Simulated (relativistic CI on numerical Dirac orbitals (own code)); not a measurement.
Ts58+: q coefficients and field-shift factors

Calculated at this level of theory: Dirac-Coulomb-Breit CI, separate exchange-only KLI orbitals for each configuration, derivatives by finite differences, unscaled Slater integrals, QED left out (own radial code, finite nucleus).

Configurations in the expansion (outside the closed core [Ar] 3d10 4s2): 4p⁶4d¹⁰4f¹³, 4p⁶4d⁹4f¹⁴, 4p⁶4d¹⁰4f¹²5s, 4p⁶4d¹⁰4f¹¹5s², 4p⁵4d¹⁰4f¹⁴, 4p⁶4d¹⁰4f¹²5p, 4p⁶4d⁹4f¹³5s, 4p⁶4d⁹4f¹²5s². Levels of other configurations are missing.

With x = (α/α₀)² − 1 an excitation energy changes as ω = ω₀ + qx; K = 2q/ω₀ is the relative enhancement. Terms are leading LS components, so labels can repeat. The field-shift factor is F = δν/δ⟨r²⟩ for the transition from the lowest level.

Lowest level 4p⁶4d¹⁰4f¹³ ²F°7/2.

| Level | ω₀ (cm⁻¹) | q (cm⁻¹) | K | F (GHz/fm²) |
| --- | --- | --- | --- | --- |
| 4p⁶4d¹⁰4f¹³ ²F°5/2 | 391674 | 354700 | 1.81 | 213 |
| 4p⁶4d¹⁰4f¹²5s ⁴H13/2 | 3754185 | -7.493e+06 | -3.99 | 64600 |
| 4p⁶4d¹⁰4f¹²5s ²H11/2 | 3775610 | -7.474e+06 | -3.96 | 64400 |
| 4p⁶4d¹⁰4f¹²5s ⁴F9/2 | 3777330 | -7.49e+06 | -3.97 | 64500 |
| 4p⁶4d¹⁰4f¹²5s ²F7/2 | 3791332 | -7.477e+06 | -3.94 | 64400 |
| 4p⁶4d¹⁰4f¹²5s ²D5/2 | 3856486 | -7.483e+06 | -3.88 | 64500 |
| 4p⁶4d¹⁰4f¹²5s ²D3/2 | 3862047 | -7.476e+06 | -3.87 | 64500 |
| 4p⁶4d¹⁰4f¹²5s ²S1/2 | 3982625 | -7.472e+06 | -3.75 | 64500 |
| 4p⁶4d¹⁰4f¹²5s ⁴H11/2 | 4145468 | -7.131e+06 | -3.44 | 64700 |
| 4p⁶4d¹⁰4f¹²5s ⁴H9/2 | 4147389 | -7.129e+06 | -3.44 | 64700 |
| 4p⁶4d¹⁰4f¹²5s ⁴F7/2 | 4167947 | -7.133e+06 | -3.42 | 64800 |
| 4p⁶4d¹⁰4f¹²5s ²G9/2 | 4172939 | -7.126e+06 | -3.42 | 64700 |
| 4p⁶4d¹⁰4f¹²5s ⁴F5/2 | 4181910 | -7.124e+06 | -3.41 | 64700 |
| 4p⁶4d¹⁰4f¹²5s ²F7/2 | 4184554 | -7.119e+06 | -3.4 | 64600 |
| 4p⁶4d¹⁰4f¹²5s ⁴P5/2 | 4243008 | -7.125e+06 | -3.36 | 64700 |
| 4p⁶4d¹⁰4f¹²5s ⁴F3/2 | 4248171 | -7.123e+06 | -3.35 | 64700 |
| 4p⁶4d¹⁰4f¹²5s ²I13/2 | 4251517 | -7.139e+06 | -3.36 | 64700 |
| 4p⁶4d¹⁰4f¹²5s ²I11/2 | 4255069 | -7.134e+06 | -3.35 | 64700 |
| 4p⁶4d¹⁰4f¹²5s ⁴P3/2 | 4286328 | -7.123e+06 | -3.32 | 64700 |
| 4p⁶4d¹⁰4f¹²5s ²P1/2 | 4300143 | -7.113e+06 | -3.31 | 64600 |
| 4p⁶4d¹⁰4f¹²5s ⁴H7/2 | 4546257 | -6.776e+06 | -2.98 | 65000 |
| 4p⁶4d¹⁰4f¹²5s ²H9/2 | 4558187 | -6.766e+06 | -2.97 | 64900 |
| 4p⁶4d¹⁰4f¹²5s ⁴F3/2 | 4613308 | -6.774e+06 | -2.94 | 65000 |

At this charge energies of transitions that change n are usually good to better than 1 %, and those within a shell (Δn = 0) to a few per cent.
